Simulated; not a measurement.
The same path of BCl2HO + H2 (7 atoms, charge 0, multiplicity 1) was run twice with different band settings. Lost on the way: B1–Cl2, H6–H7. Made: B1–H6, Cl2–H7.

Level of theory: RKS PBE0-D4/6-31G*.

Relaxed end points:

```xyz
7
Properties=species:S:1:pos:R:3
B 0.144 -0.675 0.019
Cl 0.018 -1.236 1.689
Cl 1.689 -0.698 -0.799
O -0.928 -0.222 -0.651
H -1.734 -0.245 -0.118
H -0.095 2.340 0.548
H 0.166 2.495 1.227
```

```xyz
7
Properties=species:S:1:pos:R:3
B 0.571 0.463 -0.598
Cl -1.244 0.632 3.133
Cl 0.978 -0.159 -2.194
O -0.432 -0.089 0.121
H -0.876 -0.827 -0.321
H 1.176 1.375 -0.136
H -0.913 0.364 1.909
```

Common settings: climbing image yes; spring 5.0 eV/Å²; optimiser quadratic models (default); start path through a guess of the saddle point; force threshold 0.05 eV/Å; end points relaxed.

| run | movable images | iteration limit |
| --- | --- | --- |
| 1 | 7 | 59 |
| 2 | 3 | 60 |

(1) What does each run give, and how far can it be trusted?

Answers

(1) Run 1: converged after 18 iterations, highest image 1.929 eV above the first end. Neighbouring images differ by up to 1.5 eV, so the band resolves the path poorly. A vibrational analysis at the climbing image gives one clearly imaginary mode, 951i cm⁻¹: a first-order saddle point.
Run 2: converged after 37 iterations, highest image 1.929 eV above the first end. Neighbouring images differ by up to 1.9 eV, so the band resolves the path poorly. Another band between the same ends (7 images) ends at a top of the same energy, where a vibrational analysis finds 1 clearly imaginary mode. So few images can step over the top or miss a turn of the path.
The orbitals stay closed-shell, which can raise the energy where a bond breaks towards radicals; this wasn't checked here.

Wall times: PBE0-D4/6-31G* relaxation (2 runs, 7 atoms), 62 to 99 s each; PBE0-D4/6-31G* vibrational analysis, 86 s; PBE0-D4/6-31G* path search (2 runs, 7 atoms), 5.5 to 6.4 min each. They ran on one thread of Arm Neoverse V2. Launch command: `dft run input.yaml --threads 1 --pin off --max-ram 2048MiB --backend cpu --events-out ev --progress --plain --runs-dir out`. Each time covers all that its run computed. The hosts were shared with other jobs. The program was a development build.
